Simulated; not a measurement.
Compare A (`[F][Zn][CH2]BCl`) with its isomer B (`F[B]([ZnH])CCl`).

Program: an electronic-structure code. Geometries: PBE0-D4/def2-TZVP. ΔE: electronic, gas phase. CBS: MP2 limit from def2 TZ/QZ plus the TZ coupled-cluster correction, frozen cores. Functionals use def2-TZVPP. B3LYP here is the variant with VWN-RPA as its local correlation; programs differ in this. Scalar relativity is left out up to krypton. Each species was taken in one conformer, which may not be the lowest.

Question: Which is lower in electronic energy at CCSD(T)/CBS, and by how much? (Best estimate.)

Answer: the program gave: A, by 164.3 kJ/mol.

Question: Give E(B) − E(A) in kJ/mol with r2SCAN-D4, ωB97M-V, B3LYP, PBE-D4, CCSD/def2-TZVPP, B3LYP-D4, PBE0-D4. (Best estimate.)

Answer: the program gave: r2SCAN-D4 156.9, ωB97M-V 147.7, B3LYP 148.9, PBE-D4 144.7, CCSD/def2-TZVPP 157.2, B3LYP-D4 147.5, PBE0-D4 149.2. None reverses the order clearly.

Largest T1 diagnostic: 0.015.

From PBE to PBE0 (25 % exact exchange), in def2-TZVPP and without D4, E(B) − E(A) moves by +4.4 kJ/mol.

Wall-clock times of runs on species here (8 atoms): PBE-D4/def2-TZVPP single point (2 runs), 2.8 to 2.9 s each; PBE0-D4/def2-TZVP relaxation (2 runs), 32 to 38 s each. They ran on 4 threads of Arm Neoverse V1. The hosts were shared with other jobs. The program was a development build.
